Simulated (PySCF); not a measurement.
RuCp(CO)2(GeH3), C7H8GeO2Ru (singlet state).
SMILES: `[O+]#[C-]->[Ru+]1234([GeH3])(<-[C-]#[O+])<-[cH]5[cH]->1[cH]->2[cH-]->3[cH]->45`

The closed-shell ground state was solved at several levels (PySCF, density fitting, gas phase). Isolated species at its PBE0-D3(BJ)/def2-SVP geometry, gas phase. Atoms past krypton carry effective core potentials; spin–orbit coupling is left out.

```json
{"level": "PBE/pcSseg-1 (pcSseg-2 on Ge, def2-TZVP on Ru)", "basis functions": "296", "HOMO (eV)": "-5.86", "LUMO (eV)": "-1.86", "gap (eV)": "4.00", "dipole (D)": "4.14"}
{"level": "PBE0/def2-SVPD", "basis functions": "322", "HOMO (eV)": "-6.90", "LUMO (eV)": "-0.92", "gap (eV)": "5.98", "dipole (D)": "4.25"}
{"level": "B3LYP/pcSseg-1 (pcSseg-2 on Ge, def2-TZVP on Ru)", "basis functions": "296", "HOMO (eV)": "-6.65", "LUMO (eV)": "-1.09", "gap (eV)": "5.56", "dipole (D)": "4.23"}
```

Problem. Estimate the row for PBE0/pcSseg-1 (pcSseg-2 on Ge, def2-TZVP on Ru), a basis of 296 functions; the other rows only guide the guess.

Solution. HOMO -6.87 eV, LUMO -0.86 eV, gap 6.01 eV, dipole 4.21 D.

Problem. Over all these levels, which gives the widest orbital gap and which the narrowest?

Solution. PBE0/pcSseg-1 (pcSseg-2 on Ge, def2-TZVP on Ru) (global hybrid, 25 % exact exchange) has the widest, 6.01 eV, and PBE/pcSseg-1 (pcSseg-2 on Ge, def2-TZVP on Ru) (GGA) the narrowest, 4.00 eV. The two share the basis. From the narrowest to the widest the HOMO moves by -1.01 eV and the LUMO by +1.00 eV.

Problem. In the pcSseg-1 (pcSseg-2 on Ge, def2-TZVP on Ru) basis, how does the gap go with the fixed share of exact exchange?

Solution. PBE (0 %) 4.00 eV; B3LYP (20 %) 5.56 eV; PBE0 (25 %) 6.01 eV. Each rise in the share widens the gap here.

Problem. How far do the dipole and the HOMO energy spread over the levels?

Solution. The dipole runs from 4.14 to 4.25 D (mean 4.20 D) and the HOMO from -6.90 to -5.86 eV.

Timing: 4 timed runs behind this (inputs of 19 atoms) took 4.8 to 9.3 min of wall time each, on one thread of Intel Xeon at 2.5 GHz. Among them: TDDFT PBE0/def2-SVPD, 9.3 min. The hosts were shared with other jobs.
